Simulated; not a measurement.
Fr+, configuration [Rn] (the NIST ground configuration). Method: Dirac Kohn-Sham, BLYP, spin-unpolarised, spherical densities, finite nucleus; Fermi nuclear charge, rms radius 5.6951 fm; computed with a radial shooting solver on a logarithmic mesh with Libxc functionals.

Radial electron density D(r) = 4 pi r^2 rho(r):

```
   r/bohr * D(r) (the largest magnitude, 166, reaches the edge; | marks zero)
 0.001421 |        *
 0.001654 |          *
 0.001925 |            *
 0.002224 |               *
 0.002589 |                  *
 0.003014 |                     *
 0.003508 |                         *
 0.004084 |                            *
 0.004755 |                                *
 0.005491 |                                   *
 0.006393 |                                      *
 0.007442 |                                         *
 0.008664 |                                          *
  0.01009 |                                          *
  0.01174 |                                          *
  0.01356 |                                        *
  0.01579 |                                       *
  0.01838 |                                     *
   0.0214 |                                      *
  0.02491 |                                        *
  0.02877 |                                           *
  0.03349 |                                                *
  0.03899 |                                                    *
  0.04539 |                                                      *
  0.05284 |                                                    *
  0.06151 |                                                *
  0.07104 |                                            *
   0.0827 |                                           *
  0.09627 |                                              *
   0.1121 |                                                  *
   0.1305 |                                                    *
   0.1519 |                                               *
   0.1754 |                                       *
   0.2042 |                                *
   0.2377 |                              *
   0.2768 |                                  *
   0.3222 |                                    *
   0.3721 |                                 *
   0.4332 |                         *
   0.5043 |                 *
   0.5871 |            *
   0.6835 |          *
   0.7957 |         *
   0.9189 |       *
     1.07 |     *
    1.245 |   *
     1.45 |  *
    1.688 | *
    1.965 | *
    2.269 |*
    2.642 |*
    3.075 *
     3.58 *
    4.168 *
    4.852 *
    5.604 *
    6.524 *
    7.595 *
```

D(r) has 4 maxima, at r = 0.00977, 0.0457, 0.126, 0.320 bohr, and minima at 0.0196, 0.0807, 0.228 bohr, inside which lie 2.05, 10.97, 30.18 electrons.

Time and hardware: the calculation behind this took 0.25 s of wall time on one thread (processor not recorded).
